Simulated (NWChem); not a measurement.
```
         SMILES         formula  geometry optimised at
-  ------------  --------------  ---------------------
A        [TeH]S           H2TeS          PBE0/def2-SVP
B  [PH3]->[CuH]           CuPH4    PBE-D3(BJ)/def2-SVP
C    [CH3][GeH]  CH4Ge, singlet    PBE-D3(BJ)/def2-SVP
D      [I][PbH]   PbHI, singlet    PBE-D3(BJ)/def2-SVP
```

Task: Rank by dipole moment, lowest first, as NWChem gives it at LRC-wPBEh/def2-TZVP; def2 core potentials past Kr.

Result: C (0.70 D), A (1.17 D), D (3.90 D), B (5.73 D)
